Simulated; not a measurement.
Program: an electronic-structure code.

Input file:

```yaml
crystal:
  lattice:
    - [9.9, 0.0, 0.0]
    - [0.0, 9.9, 0.0]
    - [0.0, 0.0, 9.9]
  atoms:
    - { symbol: Pb, position: [0.5591988, -0.04389488, 0.03051494] }
    - { symbol: Pb, position: [0.81247683, 0.19683657, -0.00909135] }
    - { symbol: Pb, position: [0.79004029, 0.0286836, 0.28170184] }
    - { symbol: Pb, position: [0.07305718, -0.03290607, -0.04631386] }
    - { symbol: Pb, position: [0.28662969, 0.286179, -0.05324724] }
    - { symbol: Pb, position: [0.47341995, 0.6512555, -0.02862868] }
    - { symbol: Pb, position: [0.81022318, 0.72377342, 0.1059868] }
    - { symbol: Pb, position: [0.24454539, 0.03992733, 0.17167363] }
    - { symbol: Pb, position: [0.56094988, 0.25278655, 0.12469472] }
    - { symbol: Pb, position: [0.87520026, 0.62729277, 0.37822883] }
    - { symbol: Pb, position: [0.61162345, 0.05375447, 0.52657579] }
    - { symbol: Pb, position: [0.7716693, 0.31239513, 0.42727623] }
    - { symbol: Pb, position: [0.78928995, -0.10586714, 0.83059004] }
    - { symbol: Pb, position: [0.05383219, 0.39815251, 0.12463703] }
    - { symbol: Pb, position: [0.17415426, 0.60595791, 0.01449755] }
    - { symbol: Pb, position: [0.04280309, 0.21522867, 0.38874108] }
    - { symbol: Pb, position: [0.17758772, 0.53387099, 0.40584069] }
    - { symbol: Pb, position: [0.57727773, 0.79726888, 0.30486887] }
    - { symbol: Pb, position: [-0.02886231, -0.09527303, 0.48868629] }
    - { symbol: Pb, position: [0.35798182, 0.22833149, 0.42743139] }
    - { symbol: Pb, position: [0.48456605, 0.50480403, 0.43065238] }
    - { symbol: Pb, position: [0.68579065, 0.74480343, 0.58128985] }
    - { symbol: Pb, position: [0.22854129, 0.12071249, 0.6874365] }
    - { symbol: Pb, position: [0.62575766, 0.30631965, 0.73428117] }
    - { symbol: Pb, position: [0.75772876, 0.52625228, 0.87496436] }
    - { symbol: Pb, position: [0.13541351, 0.76253056, 0.24535245] }
    - { symbol: Pb, position: [-0.03827425, 0.46726286, 0.63713574] }
    - { symbol: Pb, position: [0.28388386, 0.90096418, 0.46715606] }
    - { symbol: Pb, position: [-0.07775648, 0.16453084, 0.71886202] }
    - { symbol: Pb, position: [0.25694831, 0.46354136, 0.68748454] }
    - { symbol: Pb, position: [0.42360314, 0.82327678, 0.73206364] }
    - { symbol: Pb, position: [0.07569588, 0.75019129, 0.72646873] }
    - { symbol: Cu, position: [0.53704704, 0.57359462, 0.7219555] }
basis:
  ecutwfc: 420.0
kpoints:
  mp_grid: { grid: [1, 1, 1] }
hamiltonian:
  xc: pbesol
scf:
  occupations: { method: fermi_dirac, width: 0.05 }
  lower_state_search: "off"
  max_iter: 94
md:
  timestep: 3
  n_steps: 25
  ensemble: nvt_langevin
  temperature: 1260.0
  initial_velocities: maxwell_boltzmann
  seed: 410618
  friction: 0.01
  temperature_schedule: [{ n_steps: 500, end_temperature: 100.0 }]
```

Run as:

```bash
$ dft run input.yaml --threads 4 --pin off --max-ram 10240MiB --backend cpu --events-out ev --progress --plain --runs-dir out
```

Problem. What does the program answer?

Solution. The program refused the input.

```
Error: invalid value for `md.temperature_schedule`: takes 500 steps (the sum of its n_steps), more than the run's md.n_steps: 25 — raise that, or shorten the schedule
```

Timing: the PBEsol dynamics run behind this (33 atoms in its input) lasted 0.11 s of wall time on 4 threads of Intel Xeon 6975P-C (Granite Rapids), with a peak memory of 0.13 GiB. The host was shared with other jobs. The program was a development build.
